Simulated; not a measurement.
# One elementary step

Start structure (CH₅AlCl₂O, singlet), relaxed at PBE0-D4/def2-TZVP:

```
atom    x (Å)    y (Å)    z (Å)
 Al1  -1.5575   0.1049  -0.1299
  H2  -2.5211  -0.8262   0.6972
 Cl3  -1.2780  -0.3831  -2.1835
 Cl4  -1.4685   2.1815   0.2813
  H5   0.2194  -1.4185   0.6755
  O6   0.1551  -0.4607   0.5902
  C7   1.3968   0.0897   0.1001
  H8   1.2684   1.1691   0.1043
  H9   2.1992  -0.1955   0.7787
 H10   1.5864  -0.2613  -0.9139
```

The step: AlHCl₂ ([Cl][AlH][Cl]) + CH₄O ([CH3][OH]) → CH₃AlCl₂O ([CH3][O][Al]([Cl])[Cl]) + H₂; bonds formed: H2–H5; dative contacts that become bonds: Al1–O6; bonds broken: Al1–H2, H5–O6. Computed with an electronic-structure code (basis: def2-TZVPP and def2-QZVPP); correlated methods freeze the cores. Extrapolation: Hartree–Fock as exp(−7.88 √X), correlation as X^−2.97. Energies below are by CCSD(T) at an estimated basis limit (MP2 extrapolated from triple and quadruple zeta, plus CCSD(T) − MP2 in triple zeta).

What are the electronic barrier and the energy of the step, from the start structure to the end structure? (Judge from chemistry; the value comes from the calculation.)

The calculation gives: Barrier 23.39 kcal/mol; step energy 0.96 kcal/mol (uphill); reverse barrier, their difference, 22.43 kcal/mol. Barrier and step energy count from the start structure, the reverse barrier from the end structure.

The saddle point: One imaginary mode of 1228i cm⁻¹.
```
  pair  start (Å)  saddle (Å)  end (Å)
Al1–O6       1.94        1.80     1.67
 H2–H5       2.80        1.05     0.76
Al1–H2       1.57        1.75     2.33
 H5–O6       0.96        1.25     2.67
```

Zero-point energy (harmonic, PBE0-D4): ZPE is 40.66 kcal/mol at the start and 37.72 kcal/mol at the saddle, so the barrier goes from 23.39 to 20.45 kcal/mol.

No T1 diagnostic of these runs exceeds 0.011.

The step is the kind of ligand exchange by which a precursor binds to a hydroxyl group, or is hydrolysed, in atomic layer deposition of oxides.

Labels in which every atom is bracketed show which atoms are joined, not bond orders.

For scale, one of the runs: CCSD(T)/def2-TZVPP, 258 basis functions, launched by `dft run in.yaml --threads 8 --pin off --events-out ev --progress --plain --max-ram 19148MiB`. The run took 110 s on 8 CPU threads of an Arm Neoverse V1 (shared host), with 5.6 GiB of host memory at its peak.
